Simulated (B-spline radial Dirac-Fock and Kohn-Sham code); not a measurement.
**Auger decay of the 4f5/2 hole in At⁷⁺**

System: At⁷⁺, configuration [Xe] 4f14 5d10.

Calculated with a radial finite-basis atomic code, using independent-particle radiative and Coulomb Auger rates from relativistic LDA hole-state orbitals, with Dirac-Fock energies. Kinetic energies are configuration averages from the vacuum level; the two-hole energies are estimated from single-hole states.

```tsv
transition	kinetic energy (eV)	width (meV)	share (%)
N6-O4O4	14.35	32.9	38.9
N6-O4O5	18.41	47.4	56.1
N6-O5O5	22.87	4.21	5.0
```

The listed channels hold 100 % of the non-radiative rate. Summed by principal shells, of 0.0845 eV in all: NOO 100.0 %.
